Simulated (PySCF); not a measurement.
Nuclear quadrupole coupling in `FC1(F)[C@@H]2CC(=S)[C@H]1C2`

Compound: C6H6F2S.
Structure used (GFN2-xTB), in Å, numbered top down from 1:
```
atom  x, y, z in Å
F1     2.2318    0.4174    0.9469
C2     1.0160   -0.1476    0.7724
F3     0.9232   -1.0970    1.7306
C4    -0.1387    0.8471    0.5933
C5    -1.3190   -0.1162    0.4378
C6    -0.6743   -1.1039   -0.5052
S7    -1.3037   -2.4276   -1.1659
C8     0.6988   -0.5351   -0.6878
C9     0.3597    0.9691   -0.8608
H10   -0.2522    1.7043    1.2474
H11   -2.1973    0.3561   -0.0029
H12   -1.6195   -0.5942    1.3715
H13    1.4061   -1.0663   -1.3133
H14    1.2455    1.5890   -0.9684
H15   -0.3807    1.2130   -1.6175
```

Field gradients from the PBE0/pcSseg-1 density (PySCF, non-relativistic), principal values in atomic units, ordered |Vxx| ≤ |Vyy| ≤ |Vzz|:

```
atom     Vxx     Vyy      Vzz
  S7  1.1338  1.7462  -2.8800
```

Task: Find the asymmetry η = (Vxx − Vyy)/Vzz and the couplings χ = eQV/h (234.96 MHz × Q in barn × V in au), with Q(33S) = −0.0678 b.

Result: 
| atom | environment | nucleus | η | χzz (MHz) | χxx (MHz) | χyy (MHz) |
| --- | --- | --- | --- | --- | --- | --- |
| S7 | thiocarbonyl sulfur | 33S | 0.21 | 45.88 | -18.06 | -27.82 |

The tensor is traceless: Vxx + Vyy + Vzz = 0.

Task: What is Vzz at S7 in SI units (1 au = 9.71736 × 10²¹ V/m²)?

Result: -2.8800 au = -27.986 × 10²¹ V/m².

Were the hydrogens deuterons (Q(2H) = 0.00286 b), χzz would run from 204 kHz (H12) to 214 kHz (H10).

Geometry: GFN2-xTB; no solvent, vibrations or thermal averaging. GFN2-xTB bond lengths can be off by several hundredths of an ångström, more for odd bonds, and the gradients follow them. A larger basis could move these couplings by a tenth or more.

A run of the PBE0/pcSseg-1 NMR shielding calculation behind this (15 atoms in its input) needed 43 s of wall time on one thread of Intel Xeon, with a peak memory of 0.94 GiB. The host was shared, so the time is rough.
